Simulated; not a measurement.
Task: All-electron atom: At84+ in 1s1 (the NIST ground configuration). Calculated with a radial shooting solver on a logarithmic mesh with Libxc functionals: Dirac Kohn-Sham, PBE, spin-unpolarised, spherical densities, finite nucleus; Fermi nuclear charge, rms radius 5.5391 fm. Some entries of the table are withheld. Estimate them.

| orbital | occ. | eigenvalue (hartree) | <r> (bohr) | <1/r> (bohr^-1) |
|---|---|---|---|---|
| 1s1/2 | 1 | (1) | 0.01514 | 108.0 |
| 2s1/2 | 0 | -1025.200 | 0.06011 | (2) |
| 2p1/2 | 0 | -1023.019 | 0.04838 | 28.47 |
| 2p3/2 | 0 | -909.9895 | 0.05685 | 22.22 |

Result: 
(1) 1s1/2 eigenvalue (hartree): -4015.604
(2) 2s1/2 <1/r> (bohr^-1): 28.48

The calculation behind this needed 0.04 s of wall time on one thread (processor not recorded).
